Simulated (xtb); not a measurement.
H3O, charge +1, singlet, at a GFN2-xTB geometry, atoms displaced at random by about 0.06 Å a coordinate; xtb with GFN2-xTB.

A correct input:

Input for xtb:
```
$ xtb mol.xyz --gfn 2 --chrg 1 --uhf 0 --opt --json

# file mol.xyz
4

O     -0.01183057     0.02985624     0.13547924
H     -0.62830215    -0.67839868    -0.18365478
H     -0.22603414     0.80305716    -0.21958009
H      0.97781381    -0.11718456    -0.24037132
```

It converges to -5.08819 Eh.

Edit:
```diff
-$ xtb mol.xyz --gfn 2 --chrg 1 --uhf 0 --opt --json
+$ xtb mol.xyz --gfn 3 --chrg 1 --uhf 0 --opt --json
```

**Question.** What does the program do after this edit?

**Answer.** --gfn 3 names no method. The program accepts it and gives the same energy as the correct input, -5.08819 Eh, so here the slip does no harm.

Edit:
```diff
-$ xtb mol.xyz --gfn 2 --chrg 1 --uhf 0 --opt --json
+$ xtb mol.xyz --gfn 2 --chrg 1 --uhf 0 --opt --gnf2 --json
```

**Question.** What happens when this is run?

**Answer.** An option is misspelt. The program ignores the option; the run is otherwise unchanged.

Edit:
```diff
-$ xtb mol.xyz --gfn 2 --chrg 1 --uhf 0 --opt --json
+$ xtb mol.xyz --gfn 2 --chrg 1 --uhf 0 --opt --cycles 2 --json
```

**Question.** What does the program do after this edit?

**Answer.** --cycles 2 stops the optimiser early. The run doesn't converge: `*** FAILED TO CONVERGE GEOMETRY OPTIMIZATION IN 2 ITERATIONS ***`.
